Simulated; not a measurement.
Reactions of CH8BNSi, SMILES `B[SiH2]CN`.

Computed with an electronic-structure code on PBE0-D4/def2-TZVP structures; ΔE is electronic, products minus reactants. CCSD(T)/CBS is the MP2 limit (def2-TZVPP, def2-QZVPP) plus CCSD(T) − MP2 in def2-TZVPP, frozen cores. This one scheme is used for every species. DFT in def2-TZVPP. For Br, Ga, Ge outer-core shells are correlated without core-valence functions, which leaves a few kJ/mol of doubt a bond. Scalar relativity is left out up to krypton. One conformer a species, not always the lowest.

```csv
reaction,ωB97M-V (kJ/mol),ωB97X-V (kJ/mol),HF/CBS(def2) (kJ/mol)
`B[SiH2]CN` + `COCO` → `B[SiH2]C` + `NCOCO`,-35,-34,-36
`B[SiH2]CN` + `FBr` → `B[SiH2]Br` + `NCF`,-310,-311,-344
`B[SiH2]CN` + GeH₄ → `NC[SiH2][GeH3]` + BH₃,-35,-33,-30
`B[SiH2]CN` + `[OH][GaH2]` → `B[O][GaH2]` + `NC[SiH3]`,-165,-160,-179
`B[SiH2]CN` + `OCS` → `BSCO` + `NC[SiH3]`,-141,-135,-127
`B[SiH2]CN` + `C[SiH2]O` → `BO[SiH2]C` + `NC[SiH3]`,-171,-167,-181
`B[SiH2]CN` + NH₃ → `B[SiH2]N` + CH₃NH₂,-55,-56,-73
`B[SiH2]CN` + `C[Si](O)(O)O` → `BO[Si](C)(O)O` + `NC[SiH3]`,-166,-161,-175
`B[SiH2]CN` + HBr → `B[SiH2]Br` + CH₃NH₂,-108,-108,-125
```

Question: Give the CCSD(T)/CBS values in the same order. (Estimate.)

Answer: the program gave: -34, -314, -38, -158, -139, -167, -55, -161, -110 kJ/mol.

Largest T1 diagnostic: 0.016, for `B[O][GaH2]`.

Wall times of runs on species here (2 to 13 atoms): PBE0-D4/def2-TZVPP single point (23 runs), 0.45 to 4.2 s each on 2 to 4 threads, plus one NVIDIA H100 GPU for one of the runs; PBE0-D4/def2-TZVP vibrational analysis (19 runs), 3.5 s to 3.7 min each on 2 to 4 threads. They ran on various AMD EPYC, Arm Neoverse and Intel Xeon processors (where recorded). Some hosts and some GPUs were shared with other jobs. The program was a development build.
